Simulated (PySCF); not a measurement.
Species: C5H6O2S2.
Atom-mapped SMILES: `[CH3:1][S:2](=[O:3])(=[O:4])[c:5]1[cH:6][cH:7][cH:8][s:9]1` (hydrogens: H10, H11, H12 on C1; H13 on C6; H14 on C7; H15 on C8)

The same species was optimised twice, with GFN2-xTB and with PBE0-D3(BJ)/def2-SVP (PySCF), and the same property calculations (PySCF, gas phase) were run on both structures.

```tsv
coordinate	GFN2-xTB	PBE0-D3(BJ)/def2-SVP	change
C1–S2 (Å)	1.813	1.783	-0.030
S2=O4 (Å)	1.435	1.458	+0.023
S2=O3 (Å)	1.435	1.458	+0.023
C7–C8 (Å)	1.359	1.374	+0.015
C5–C6 (Å)	1.360	1.373	+0.013
S2–C5 (Å)	1.776	1.764	-0.012
C6–C7 (Å)	1.412	1.419	+0.007
C8–S9 (Å)	1.720	1.713	-0.007
C5–S9 (Å)	1.719	1.721	+0.002
O3–S2–O4 (°)	118.6	122.1	+3.5
C1–S2–O4 (°)	109.0	107.3	-1.7
S2–C5–C6 (°)	127.5	125.9	-1.6
C1–S2–O3 (°)	108.7	107.3	-1.4
O3–S2–C5 (°)	108.7	107.4	-1.3
S2–C5–S9 (°)	120.1	121.4	+1.3
C1–S2–C5 (°)	103.1	104.2	+1.1
C5–C6–C7 (°)	112.2	111.6	-0.6
C1–S2–C5–C6 (°)	116	96	-20
```

Rotational constants: A = 2484, B = 922.3, C = 795.9 MHz (GFN2-xTB) against A = 2466, B = 923.2, C = 792.7 MHz (PBE0-D3(BJ)/def2-SVP). Point groups within 0.08 Å: C1 and C1.

On the GFN2-xTB structure: HOMO (eV) -7.70 [PBE0/pcSseg-1]; LUMO (eV) -1.48 [PBE0/pcSseg-1]; dipole (D) 4.94 [PBE0/pcSseg-1]; GIAO shielding of C1 (ppm) 134.3 [PBE0/pcSseg-1]; GIAO shielding of S2 (ppm) 222.4 [PBE0/pcSseg-1]; GIAO shielding of O3/O4 (mean) (ppm) 113.8 [PBE0/pcSseg-1]; GIAO shielding of C5 (ppm) 32.0 [PBE0/pcSseg-1]; GIAO shielding of C6 (ppm) 50.9 [PBE0/pcSseg-1]; GIAO shielding of C7 (ppm) 56.2 [PBE0/pcSseg-1]; GIAO shielding of C8 (ppm) 45.1 [PBE0/pcSseg-1]; GIAO shielding of S9 (ppm) 270.4 [PBE0/pcSseg-1].

Task: What do these properties become on the PBE0-D3(BJ)/def2-SVP structure?

Result: 
```json
{"property": "HOMO (eV)", "level": "PBE0/pcSseg-1", "on GFN2-xTB": "-7.70", "on PBE0-D3(BJ)/def2-SVP": "-7.71", "change": "-0.01"}
{"property": "LUMO (eV)", "level": "PBE0/pcSseg-1", "on GFN2-xTB": "-1.48", "on PBE0-D3(BJ)/def2-SVP": "-1.55", "change": "-0.07"}
{"property": "dipole (D)", "level": "PBE0/pcSseg-1", "on GFN2-xTB": "4.94", "on PBE0-D3(BJ)/def2-SVP": "4.99", "change": "+0.05"}
{"property": "energy, GFN2-xTB geometry as zero (kcal/mol)", "level": "PBE0/pcSseg-1", "on GFN2-xTB": "0.0", "on PBE0-D3(BJ)/def2-SVP": "-3.0", "change": "-3.0"}
{"property": "GIAO shielding of C1 (ppm)", "level": "PBE0/pcSseg-1", "on GFN2-xTB": "134.3", "on PBE0-D3(BJ)/def2-SVP": "133.6", "change": "-0.7"}
{"property": "GIAO shielding of S2 (ppm)", "level": "PBE0/pcSseg-1", "on GFN2-xTB": "222.4", "on PBE0-D3(BJ)/def2-SVP": "211.4", "change": "-11.0"}
{"property": "GIAO shielding of O3/O4 (mean) (ppm)", "level": "PBE0/pcSseg-1", "on GFN2-xTB": "113.8", "on PBE0-D3(BJ)/def2-SVP": "107.0", "change": "-6.8"}
{"property": "GIAO shielding of C5 (ppm)", "level": "PBE0/pcSseg-1", "on GFN2-xTB": "32.0", "on PBE0-D3(BJ)/def2-SVP": "31.2", "change": "-0.8"}
{"property": "GIAO shielding of C6 (ppm)", "level": "PBE0/pcSseg-1", "on GFN2-xTB": "50.9", "on PBE0-D3(BJ)/def2-SVP": "46.0", "change": "-4.9"}
{"property": "GIAO shielding of C7 (ppm)", "level": "PBE0/pcSseg-1", "on GFN2-xTB": "56.2", "on PBE0-D3(BJ)/def2-SVP": "52.5", "change": "-3.7"}
{"property": "GIAO shielding of C8 (ppm)", "level": "PBE0/pcSseg-1", "on GFN2-xTB": "45.1", "on PBE0-D3(BJ)/def2-SVP": "42.7", "change": "-2.4"}
{"property": "GIAO shielding of S9 (ppm)", "level": "PBE0/pcSseg-1", "on GFN2-xTB": "270.4", "on PBE0-D3(BJ)/def2-SVP": "262.8", "change": "-7.6"}
```

The heavy atoms differ by 0.197 Å rms after alignment. Among bonds between heavy atoms C1–S2 changes most (-0.030 Å). Changes are differences of the printed values. Neither structure is proved a minimum here.

Conformer computed: `[CH3:1][S:2](=[O:3])(=[O:4])[c:5]1[cH:6][cH:7][cH:8][s:9]1`: C1–S2–C5–C6 96°.

Wall-clock times with 15 atoms in the input: PBE0/pcSseg-1 NMR shielding (2 runs), 30 to 41 s each; PBE0-D3(BJ)/def2-SVP geometry optimisation, 2.6 min. They ran on one thread (processor not recorded). Each time covers all that its run computed.
